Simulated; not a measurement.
Values are calculated unless marked as measured or tabulated.
All-electron atom: Ga+ in [Ar] 3d10 4s1 4p1 (not the ground configuration).

Code: a radial shooting solver on a logarithmic mesh with Libxc functionals. Model: scalar-relativistic Kohn-Sham, PBEsol, spin-polarised, spherical densities, point nucleus; open shells are filled with parallel spins first.

Energy parts (hartree):
| part | energy |
|---|---|
| total | -1942.01911 |
| kinetic | 1974.86459 |
| electron-nucleus | -4671.09521 |
| Hartree | 827.97936 |
| exchange-correlation | -73.76784 |

Orbitals (lengths in bohr, moments of r in powers of bohr; r(90%) holds 90 % of the orbital's charge):
orbital  occ.  eigenvalue (hartree)  r(90%)     <r^2>      <r>   <1/r>
1s up       1             -375.9890  0.0869  0.003182  0.04863   31.28
1s down     1             -375.9856  0.0869  0.003182  0.04863   31.28
2s up       1             -46.71067   0.337   0.05605   0.2180   6.841
2s down     1             -46.71016   0.337   0.05605   0.2180   6.841
2p up       3             -40.72210   0.312   0.04463   0.1908   6.712
2p down     3             -40.72066   0.312   0.04463   0.1908   6.712
3s up       1              -5.79809   0.978    0.4921   0.6527   2.183
3s down     1              -5.79531   0.977    0.4912   0.6522   2.184
3p up       3              -3.99449    1.05    0.5460   0.6801   2.029
3p down     3              -3.99049    1.05    0.5436   0.6789   2.031
3d up       5              -1.07328    1.40    0.8595   0.8106   1.647
3d down     5              -1.06126    1.37    0.8236   0.7969   1.663
4s up       1              -0.67136    3.24     5.406    2.174  0.5973
4s down     0              -0.58694    3.25     5.389    2.166  0.6033
4p up       1              -0.39265    4.12     8.533    2.717  0.4715

The highest occupied level is 4p up at -10.685 eV. The configuration is held as typed, so some empty levels lie below it. The density falls to 0.001 e/bohr^3 at r = 3.96 bohr.

Time and hardware: the run behind this needed 0.18 s (wall time) on one thread (processor not recorded).
